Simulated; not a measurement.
Program: an electronic-structure code.

Input file:

```yaml
crystal:
  periodic: [false, false, false]
  atoms:
    - { symbol: W, position_ang: [0.0, 0.0, 0.436714] }
    - { symbol: Cl, position_ang: [0.0, 0.0, 2.77363] }
    - { symbol: H, position_ang: [1.45665, 3.8e-05, -0.424511] }
    - { symbol: H, position_ang: [3.8e-05, 1.45665, -0.424511] }
    - { symbol: H, position_ang: [-1.45665, -3.8e-05, -0.424511] }
    - { symbol: H, position_ang: [-3.8e-05, -1.45665, -0.424511] }
    - { symbol: H, position_ang: [0.0, 0.0, -1.261246] }
    - { symbol: F, position_ang: [0.0, 0.0, 5.108946] }
magnetization:
  spin_polarized: true
  initial_magnetization: 1
basis:
  gaussian: { orbitals: def2-mTZVP }
hamiltonian:
  xc: b3lyp
neb:
  order_check: false
  images: 3
  f_tol: 0.03
  max_iterations: 8
  climbing: false
  final_atoms:
    - { symbol: W, position_ang: [-0.02902561, -0.1666146, -0.42945862] }
    - { symbol: Cl, position_ang: [0.27664637, 0.05907648, 2.85139513] }
    - { symbol: H, position_ang: [-0.3675726, 0.56139042, 1.10923501] }
    - { symbol: H, position_ang: [-0.58173789, 1.44562128, -0.37263056] }
    - { symbol: H, position_ang: [-0.91974579, 0.2473689, -1.84251376] }
    - { symbol: H, position_ang: [-0.89581936, -1.40428928, 0.36315725] }
    - { symbol: H, position_ang: [1.64661305, -0.46965159, -0.77598154] }
    - { symbol: F, position_ang: [0.87064183, -0.27290161, 4.45679708] }
  initial_path: idpp
  relax_end_points: true
```

Command:

```bash
$ dft run input.yaml --threads 4 --pin off --max-ram 5120MiB --backend cpu --events-out ev --progress --plain --runs-dir out
```

Task: What happens when this is run?

Result: The input was rejected before any iteration.

```
Error: invalid value for `basis.gaussian`: such a run doesn't read neb.relax_end_points; remove what it names
```

The B3LYP/def2-mTZVP path search behind this (8 atoms in its input) lasted 0.03 s of wall time on 4 threads of Intel Xeon at 2.6 GHz (Ice Lake). The host was shared, and the program was a development build.
